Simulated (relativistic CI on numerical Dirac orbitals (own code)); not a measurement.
## Inner-shell lines of Pr³⁷⁺

Calculated at this level of theory: Dirac-Coulomb-Breit CI, separate exchange-only KLI orbitals for each configuration, model QED, valence Slater integrals scaled by 0.9 (own radial code, finite nucleus).

Configuration list (outside the closed core 2s2 2p6 3s2 3p6): 1s²3d⁴, 1s3d⁴4p. Levels of other configurations are missing.

The table holds the strongest lines. The upper levels have an inner-shell vacancy. Auger decay, open to those above the ionisation limit, is not computed, and radiative decays to configurations outside the model are missing too. Absolute energies can be off by a few tenths of a per cent, and at this charge the scaling can make term splittings too narrow, so close lines can change order. LS names give the leading component, which can be well under half, for lower levels too. Brackets number the levels in order of energy.

```csv
E (eV),Upper,Lower,A (s⁻¹),gA (s⁻¹)
42431.2,1s3d⁴4p ³G°5 [115],1s²3d⁴ ³F4 [4],4.17e+14,4.59e+15
42431.8,1s3d⁴4p ³F°4 [125],1s²3d⁴ ⁵D3 [5],5.16e+14,4.64e+15
42432.5,1s3d⁴4p ⁵F°5 [175],1s²3d⁴ ⁵D4 [7],5.58e+14,6.14e+15
42432.8,1s3d⁴4p ³H°5 [196],1s²3d⁴ ³H5 [10],4.70e+14,5.17e+15
42433.0,1s3d⁴4p ³H°4 [187],1s²3d⁴ ³G3 [9],5.55e+14,4.99e+15
42433.2,1s3d⁴4p ³H°6 [206],1s²3d⁴ ³H6 [11],4.11e+14,5.35e+15
42433.5,1s3d⁴4p ³I°6 [200],1s²3d⁴ ³H5 [10],5.29e+14,6.88e+15
42433.5,1s3d⁴4p ³I°7 [207],1s²3d⁴ ³H6 [11],5.52e+14,8.28e+15
42433.7,1s3d⁴4p ³H°5 [238],1s²3d⁴ ³G4 [13],5.49e+14,6.04e+15
42433.9,1s3d⁴4p ³F°4 [244],1s²3d⁴ ³F3 [14],4.41e+14,3.97e+15
42434.0,1s3d⁴4p ³G°5 [291],1s²3d⁴ ³F4 [19],5.47e+14,6.02e+15
42434.0,1s3d⁴4p ³G°5 [270],1s²3d⁴ ³F4 [17],5.63e+14,6.19e+15
42434.5,1s3d⁴4p ³G°4 [242],1s²3d⁴ ³G4 [13],4.56e+14,4.11e+15
42435.4,1s3d⁴4p ³H°6 [314],1s²3d⁴ ¹I6 [21],3.47e+14,4.51e+15
42435.5,1s3d⁴4p ³I°7 [315],1s²3d⁴ ¹I6 [21],5.46e+14,8.19e+15
42435.7,1s3d⁴4p ³F°4 [340],1s²3d⁴ ¹F3 [26],5.41e+14,4.87e+15
42436.2,1s3d⁴4p ³G°5 [380],1s²3d⁴ ³F4 [32],5.49e+14,6.04e+15
42436.5,1s3d⁴4p ¹H°5 [363],1s²3d⁴ ¹G4 [29],5.57e+14,6.12e+15
42437.0,1s3d⁴4p ³G°5 [322],1s²3d⁴ ¹I6 [21],5.17e+14,5.69e+15
42438.2,1s3d⁴4p ³F°4 [384],1s²3d⁴ ³F4 [32],5.39e+14,4.85e+15
```

Timing: the run behind this took 0.81 s (wall time) on one thread (processor not recorded).
